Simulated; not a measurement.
C4H4Cu²⁺, that is [Cu(C2H2)2]+ with one electron fewer. Total charge 2; doublet. Geometry B3LYP-D4/def2-SVP, that of the charge +1 singlet; atoms count from 1.

Cartesian coordinates in Å:
```
Cu 0.000 0.000 0.000
C 1.914 -0.358 -0.800
C 2.075 0.035 0.352
H 1.951 -0.715 -1.822
H 2.391 0.364 1.335
C -2.018 -0.416 0.430
C -1.971 0.739 0.018
H -2.236 -1.408 0.808
H -2.106 1.760 -0.321
```

Problem. Estimate the Mulliken populations from the PBE0/def2-TZVP orbitals of the program.

Solution. 
```tsv
atom	charge (e)	spin (α − β)	d electrons
Cu1	0.35	0.75	9.41
C2	0.09	0.10	–
C3	0.08	0.03	–
H4	0.33	0.00	–
H5	0.33	0.00	–
C6	0.08	0.03	–
C7	0.09	0.10	–
H8	0.33	0.00	–
H9	0.33	0.00	–
```
Mulliken values depend strongly on the basis.

Problem. Where does the spin sit?

Solution. Summed by element: Cu 0.75, C 0.26, H -0.01, of 1 unpaired in all. Largest on single atoms: Cu1 0.75, C7 0.10, C2 0.10.

Problem. And the Mayer bond orders between heavy atoms (over 0.3)?

Solution. Cu1–C2 0.55 (2.11 Å); Cu1–C3 0.56 (2.11 Å); Cu1–C6 0.56 (2.11 Å); Cu1–C7 0.55 (2.11 Å); C2–C3 2.22 (1.23 Å); C6–C7 2.22 (1.23 Å).
